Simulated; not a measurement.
Values are calculated unless marked as measured or tabulated.
Species: Cf37+. Configuration: [Kr] 4d9.75 4f14 5s1 6s0.25 (fractional occupations, a model configuration).

Code: a radial shooting solver on a logarithmic mesh with Libxc functionals. Model: Dirac Kohn-Sham, PBE, spin-unpolarised, spherical densities, finite nucleus; open shells fill j = l - 1/2 first; Fermi nuclear charge, rms radius 5.84 fm (estimated from 0.836 A^(1/3) + 0.57 fm).

Energy parts (eV):
| part | energy |
|---|---|
| total | -881192.71 |
| kinetic | 1122306.00 |
| electron-nucleus | -2234863.90 |
| Hartree | 244686.65 |
| exchange-correlation | -13321.46 |

Orbitals (lengths in bohr, moments of r in powers of bohr; r(max) is where P^2 peaks; r(90%) holds 90 % of the orbital's charge):
| orbital | occ. | eigenvalue (eV) | r(90%) | <r^2> | r(max) | small-component weight |
|---|---|---|---|---|---|---|
| 1s1/2 | 2 | -136381.4 | 0.0231 | 0.0002181 | 0.007213 | 1.48e-01 |
| 2s1/2 | 2 | -27111.53 | 0.0814 | 0.003174 | 0.04397 | 3.53e-02 |
| 2p1/2 | 2 | -26283.71 | 0.0700 | 0.002150 | 0.03074 | 3.56e-02 |
| 2p3/2 | 4 | -21012.04 | 0.0847 | 0.003305 | 0.04048 | 2.92e-02 |
| 3s1/2 | 2 | -7874.045 | 0.197 | 0.02052 | 0.1244 | 1.23e-02 |
| 3p1/2 | 2 | -7488.737 | 0.189 | 0.01827 | 0.1146 | 1.23e-02 |
| 3p3/2 | 4 | -6248.456 | 0.216 | 0.02425 | 0.1337 | 1.04e-02 |
| 3d3/2 | 4 | -5640.349 | 0.193 | 0.01802 | 0.1022 | 1.03e-02 |
| 3d5/2 | 6 | -5397.541 | 0.200 | 0.01959 | 0.1072 | 9.85e-03 |
| 4s1/2 | 2 | -2925.235 | 0.408 | 0.09211 | 0.2747 | 4.67e-03 |
| 4p1/2 | 2 | -2745.978 | 0.408 | 0.09068 | 0.2697 | 4.58e-03 |
| 4p3/2 | 4 | -2402.455 | 0.457 | 0.1147 | 0.3050 | 3.89e-03 |
| 4d3/2 | 4 | -2118.250 | 0.457 | 0.1106 | 0.2910 | 3.69e-03 |
| 4d5/2 | 5.75 | -2055.163 | 0.470 | 0.1175 | 0.3007 | 3.53e-03 |
| 4f5/2 | 6 | -1683.086 | 0.455 | 0.1032 | 0.2496 | 3.21e-03 |
| 4f7/2 | 8 | -1665.126 | 0.461 | 0.1062 | 0.2537 | 3.14e-03 |
| 5s1/2 | 1 | -1454.349 | 0.749 | 0.3228 | 0.5359 | 1.98e-03 |
| 6s1/2 | 0.25 | -882.2559 | 1.20 | 0.8477 | 0.9103 | 1.11e-03 |

The highest occupied level is 6s1/2 at -882.26 eV. The density falls to 0.001 e/bohr^3 at r = 1.46 bohr. The electron density at the nucleus is 1.027e+07 e/bohr^3. Summed over all electrons, <r^2> = 4.334 bohr^2, which gives a Langevin (diamagnetic) susceptibility term of -3.43 x 10^-6 cm^3/mol.

Run time: the calculation behind this took 0.14 s of wall time on one thread (processor not recorded).
